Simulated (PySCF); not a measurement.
Run times: darmstadtium in even-tempered 17s14p8d4f3g

Measured wall times of calculations with PySCF 2.14 in an even-tempered Gaussian basis (17 s from 13 bohr⁻², ratio 2.5; 14 p from 17 bohr⁻², ratio 2.5; 8 d from 17 bohr⁻², ratio 2.5; 4 f from 70 bohr⁻², ratio 2.7; 3 g from 100 bohr⁻², ratio 2.7), with scalar relativity by spin-free X2C-1e, run from one Python driver. Hardware: 1 thread of Intel(R) Xeon(R) 6975P-C on a shared host, 1.3 GiB allowed. The two-electron integrals over 154 functions were computed once and kept in memory (1 CPU seconds with the set-up); the times below exclude them. Kohn-Sham runs start from converged Hartree-Fock orbitals.

Launch command (the driver calls PySCF for each step listed in the task file):

```bash
OMP_NUM_THREADS=1 python atomrun3.py TASK.json OUT
```

```csv
species,step,iterations,wall time (s)
Ds⁷⁰⁺ [Kr] 4d4,UHF with spin-orbit constants,4,15
Ds⁷⁰⁺ [Kr] 4d4,LDA,5,1.3
Ds⁷⁰⁺ [Kr] 4d4,PBE,4,1.6
Ds⁷⁰⁺ [Kr] 4d4,PBE0,4,3.1
Ds⁷⁰⁺ [Kr] 4d4,r2SCAN,4,3.4
Ds⁷⁰⁺ [Kr] 4d4,PW91,5,1.8
Ds⁷⁰⁺ [Kr] 4d4,B3LYP,4,3.1
Ds⁷⁰⁺ [Kr] 4d4,MP2 (12 electrons),,1.6
Ds⁷¹⁺ [Kr] 4d3,UHF with spin-orbit constants,4,14
Ds⁷¹⁺ [Kr] 4d3,LDA,5,1.3
Ds⁷¹⁺ [Kr] 4d3,PBE,4,1.6
Ds⁷¹⁺ [Kr] 4d3,PBE0,4,3.4
Ds⁷¹⁺ [Kr] 4d3,r2SCAN,4,3.4
Ds⁷¹⁺ [Kr] 4d3,PW91,4,1.7
Ds⁷¹⁺ [Kr] 4d3,B3LYP,4,3.4
Ds⁷¹⁺ [Kr] 4d3,MP2 (11 electrons),,1.9
```

Peak memory of the process: 1.4 GiB. Times on a shared host vary from run to run.
